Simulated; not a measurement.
One change: `F[SiH2]C[SiH3]` becomes `F[SiH2]C(F)[SiH3]`.

PBE0-D4/def2-TZVP geometries, multiplicity 1. Each molecule was computed in one conformer, which needn't be the lowest.

```tsv
property	`F[SiH2]C[SiH3]`
HOMO–LUMO gap (ωB97M-V/def2-TZVPP) / eV	12.94
LUMO energy (PBE/def2-TZVPP) / eV	-0.67
HOMO energy (ωB97M-V/def2-TZVPP) / eV	-11.10
LUMO energy (PBE0/def2-TZVPP) / eV	0.20
size of the dipole moment (B3LYP/def2-TZVPP) / D	1.84
HOMO–LUMO gap (PBE0/def2-TZVPP) / eV	9.10
```

(1) What does the change do to each property? (Best estimate.)

## Answers

(1) The calculation gave: 
```
                                        property  `F[SiH2]C(F)[SiH3]`  shift
         HOMO–LUMO gap (ωB97M-V/def2-TZVPP) / eV                12.06  -0.88
               LUMO energy (PBE/def2-TZVPP) / eV                -1.48  -0.81
           HOMO energy (ωB97M-V/def2-TZVPP) / eV               -10.76   0.34
              LUMO energy (PBE0/def2-TZVPP) / eV                -0.52  -0.72
size of the dipole moment (B3LYP/def2-TZVPP) / D                 0.43  -1.41
            HOMO–LUMO gap (PBE0/def2-TZVPP) / eV                 8.00  -1.10
```

With PBE0 the HOMO rises by 0.37 eV and the LUMO falls by 0.72 eV, so the gap narrows by about 1.09 eV. PBE moves the HOMO by 0.50 eV and ωB97M-V by 0.34 eV. Dipoles are sizes alone; their direction can turn.

B3LYP here is the variant with VWN-RPA as its local correlation; programs differ in this.

Positive LUMOs are unbound, so they and the gaps depend on the basis.

Wall times of runs on species here (11 atoms): PBE0-D4/def2-TZVPP single point (2 runs), 2.2 to 3.3 s each; wB97M-V/def2-TZVPP single point (2 runs), 9 to 14 s each; PBE0-D4/def2-TZVP relaxation (2 runs), 26 s each. They ran on 4 threads of Arm Neoverse V1 or Arm Neoverse V2. The hosts were shared with other jobs. The program was a development build.
